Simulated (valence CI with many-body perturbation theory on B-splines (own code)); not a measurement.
E1 line list for Th LXXXVI

Computed by valence CI with perturbative core correlation (CI+MBPT): three valence electrons over a frozen Dirac-Fock core [He], a basis of 11 s, 11 p, 9 d, 7 f, 5 g, 2 h, 1 i functions for each j, with the one-electron correlation potential Σ1, the two-electron term Σ2, the three-electron term Σ3, Breit, model QED; selected CI, second order for the rest (own B-spline code, finite nucleus).

No measured spectrum was set against this ion. As an estimate, large intervals hold to a few tenths of a per cent, small ones and those within an open d or f shell to about a per cent.

Lines 201 to 250 of 269 in falling wavelength, among levels below 23108 eV, chosen from the strongest by gf and those to the six lowest levels. Wavelengths and rates use the calculated energies. Electric multipoles are in the length gauge, E1 and E2 with the static RPA response of the core. Weak lines are less certain than strong ones. Lines between different terms over intervals too small for the method are left out, as are lines whose strength nearly cancels. The highest levels of a list are the least certain.

Levels are named by their leading jj configuration (3d3/2^4 stands for four electrons in 3d with j = 3/2), which in mixed levels can hold well under half, so a name can repeat and another be missing. Letters in brackets count levels of one name in rising energy.

| λ vac (nm) | Upper | Lower | A (s⁻¹) | S (a.u.) |
| --- | --- | --- | --- | --- |
| 0.07088 | (2p1/2^2 3p1/2) J=1/2 | (2s 2p1/2^2) J=1/2 | 1.96e+15 | 6.90e-04 |
| 0.07083 | (2p1/2 2p3/2 3p1/2) J=3/2 [b] | (2s 2p1/2 2p3/2) J=1/2 | 2.23e+14 | 1.56e-04 |
| 0.07076 | (2p1/2 2p3/2 3p1/2) J=3/2 [a] | (2s 2p1/2 2p3/2) J=5/2 | 4.16e+14 | 2.91e-04 |
| 0.07071 | (2p1/2 2p3/2 3p1/2) J=5/2 | (2s 2p1/2 2p3/2) J=5/2 | 8.64e+14 | 9.04e-04 |
| 0.07071 | (2s 2p1/2 3p1/2) J=1/2 [b] | (2s^2 2p1/2) J=1/2 | 6.98e+14 | 2.44e-04 |
| 0.07060 | (2p1/2 2p3/2 3p1/2) J=1/2 | (2s 2p1/2 2p3/2) J=3/2 [a] | 1.48e+15 | 5.16e-04 |
| 0.07058 | (2p1/2 2p3/2 3p1/2) J=3/2 [a] | (2s 2p1/2 2p3/2) J=3/2 [a] | 8.82e+14 | 6.12e-04 |
| 0.07054 | (2p1/2 2p3/2 3p1/2) J=5/2 | (2s 2p1/2 2p3/2) J=3/2 [a] | 1.38e+14 | 1.43e-04 |
| 0.07047 | (2s 2p3/2 3p1/2) J=1/2 | (2s^2 2p3/2) J=3/2 | 1.15e+15 | 3.98e-04 |
| 0.07046 | (2s 2p3/2 3p1/2) J=3/2 [b] | (2s^2 2p3/2) J=3/2 | 7.23e+14 | 5.00e-04 |
| 0.07043 | (2p1/2 2p3/2 3p1/2) J=3/2 [b] | (2s 2p1/2 2p3/2) J=5/2 | 1.03e+15 | 7.08e-04 |
| 0.07026 | (2p1/2 2p3/2 3p1/2) J=3/2 [b] | (2s 2p1/2 2p3/2) J=3/2 [a] | 9.97e+13 | 6.82e-05 |
| 0.06931 | (2s^2 3p3/2) J=3/2 | (2s 2p1/2^2) J=1/2 | 1.39e+13 | 9.14e-06 |
| 0.06810 | (2s 2p1/2 3d3/2) J=3/2 [a] | (2s 2p1/2^2) J=1/2 | 5.31e+14 | 3.31e-04 |
| 0.06805 | (2p1/2 2p3/2 3d3/2) J=5/2 [b] | (2p1/2^2 2p3/2) J=3/2 | 4.57e+15 | 4.26e-03 |
| 0.06803 | (2p1/2 2p3/2 3d3/2) J=3/2 [b] | (2p1/2^2 2p3/2) J=3/2 | 4.08e+15 | 2.54e-03 |
| 0.06798 | (2p1/2 2p3/2 3d3/2) J=1/2 [b] | (2p1/2^2 2p3/2) J=3/2 | 4.58e+15 | 1.42e-03 |
| 0.06789 | (2s 2p1/2 3d3/2) J=3/2 [b] | (2s 2p1/2^2) J=1/2 | 4.34e+15 | 2.68e-03 |
| 0.06787 | (2s 2p1/2 3d3/2) J=1/2 | (2s 2p1/2^2) J=1/2 | 4.65e+15 | 1.43e-03 |
| 0.06773 | (2s 2p3/2 3d3/2) J=5/2 [a] | (2s 2p1/2 2p3/2) J=5/2 | 1.92e+15 | 1.77e-03 |
| 0.06770 | (2s 2p3/2 3d3/2) J=3/2 [a] | (2s 2p1/2 2p3/2) J=5/2 | 7.08e+14 | 4.34e-04 |
| 0.06769 | (2s 2p3/2 3d3/2) J=7/2 | (2s 2p1/2 2p3/2) J=5/2 | 3.65e+15 | 4.47e-03 |
| 0.06766 | (2s 2p3/2 3d3/2) J=3/2 [b] | (2s 2p1/2 2p3/2) J=3/2 [b] | 1.69e+15 | 1.03e-03 |
| 0.06766 | (2s 2p3/2 3d3/2) J=3/2 [b] | (2s 2p1/2 2p3/2) J=1/2 | 2.02e+15 | 1.23e-03 |
| 0.06765 | (2s 2p3/2 3d3/2) J=5/2 [b] | (2s 2p1/2 2p3/2) J=3/2 [b] | 3.56e+15 | 3.26e-03 |
| 0.06759 | (2s 2p3/2 3d3/2) J=1/2 [b] | (2s 2p1/2 2p3/2) J=1/2 | 3.30e+15 | 1.01e-03 |
| 0.06757 | (2s^2 3d3/2) J=3/2 | (2s^2 2p1/2) J=1/2 | 3.68e+15 | 2.24e-03 |
| 0.06757 | (2s 2p3/2 3d3/2) J=5/2 [a] | (2s 2p1/2 2p3/2) J=3/2 [a] | 1.69e+15 | 1.55e-03 |
| 0.06754 | (2s 2p3/2 3d3/2) J=3/2 [a] | (2s 2p1/2 2p3/2) J=3/2 [a] | 2.87e+15 | 1.74e-03 |
| 0.06751 | (2s 2p3/2 3d3/2) J=1/2 [a] | (2s 2p1/2 2p3/2) J=3/2 [a] | 3.55e+15 | 1.08e-03 |
| 0.06712 | (2s 2p3/2 3d3/2) J=5/2 [b] | (2s 2p1/2 2p3/2) J=3/2 [a] | 4.29e+13 | 3.84e-05 |
| 0.06704 | (2s 2p3/2 3d5/2) J=3/2 [a] | (2s 2p1/2 2p3/2) J=1/2 | 1.60e+13 | 9.53e-06 |
| 0.06700 | (2p1/2 2p3/2 3p3/2) J=1/2 [a] | (2s 2p1/2 2p3/2) J=1/2 | 3.97e+14 | 1.18e-04 |
| 0.06693 | (2p1/2 2p3/2 3p3/2) J=3/2 [a] | (2s 2p1/2 2p3/2) J=1/2 | 1.55e+14 | 9.15e-05 |
| 0.06691 | (2s 2p3/2 3d5/2) J=1/2 | (2s 2p1/2 2p3/2) J=1/2 | 1.17e+14 | 3.46e-05 |
| 0.06690 | (2s 2p1/2 3d5/2) J=3/2 | (2s 2p1/2^2) J=1/2 | 4.25e+13 | 2.51e-05 |
| 0.06689 | (2s 2p1/2 3p3/2) J=3/2 [a] | (2s^2 2p1/2) J=1/2 | 3.31e+14 | 1.96e-04 |
| 0.06684 | (2s 2p3/2 3p3/2) J=3/2 [a] | (2s^2 2p3/2) J=3/2 | 7.45e+14 | 4.39e-04 |
| 0.06683 | (2p1/2 2p3/2 3p3/2) J=3/2 [b] | (2s 2p1/2 2p3/2) J=1/2 | 3.23e+14 | 1.90e-04 |
| 0.06675 | (2s 2p3/2 3p3/2) J=5/2 [a] | (2s^2 2p3/2) J=3/2 | 6.84e+14 | 6.02e-04 |
| 0.06673 | (2s 2p1/2 3p3/2) J=3/2 [b] | (2s^2 2p1/2) J=1/2 | 7.50e+14 | 4.40e-04 |
| 0.06673 | (2s 2p3/2 3p3/2) J=1/2 [a] | (2s^2 2p3/2) J=3/2 | 1.25e+15 | 3.65e-04 |
| 0.06672 | (2s 2p1/2 3p3/2) J=1/2 | (2s^2 2p1/2) J=1/2 | 1.24e+15 | 3.63e-04 |
| 0.06671 | (2s 2p3/2 3d5/2) J=7/2 [a] | (2s 2p1/2 2p3/2) J=5/2 | 2.06e+13 | 2.41e-05 |
| 0.06668 | (2s 2p3/2 3d5/2) J=3/2 [a] | (2s 2p1/2 2p3/2) J=5/2 | 1.91e+13 | 1.12e-05 |
| 0.06668 | (2p1/2 2p3/2 3p3/2) J=1/2 [b] | (2s 2p1/2 2p3/2) J=1/2 | 1.84e+14 | 5.38e-05 |
| 0.06666 | (2p1/2^2 3p3/2) J=3/2 | (2s 2p1/2^2) J=1/2 | 7.36e+14 | 4.31e-04 |
| 0.06663 | (2p1/2 2p3/2 3p3/2) J=5/2 [a] | (2s 2p1/2 2p3/2) J=5/2 | 5.13e+13 | 4.49e-05 |
| 0.06658 | (2p1/2 2p3/2 3p3/2) J=7/2 | (2s 2p1/2 2p3/2) J=5/2 | 7.78e+14 | 9.07e-04 |
| 0.06657 | (2s 2p3/2 3d5/2) J=5/2 [a] | (2s 2p1/2 2p3/2) J=3/2 [a] | 2.91e+13 | 2.54e-05 |

The run behind this needed 96 s on one thread of Arm Neoverse V2. The host was shared with other jobs, which can slow a run.
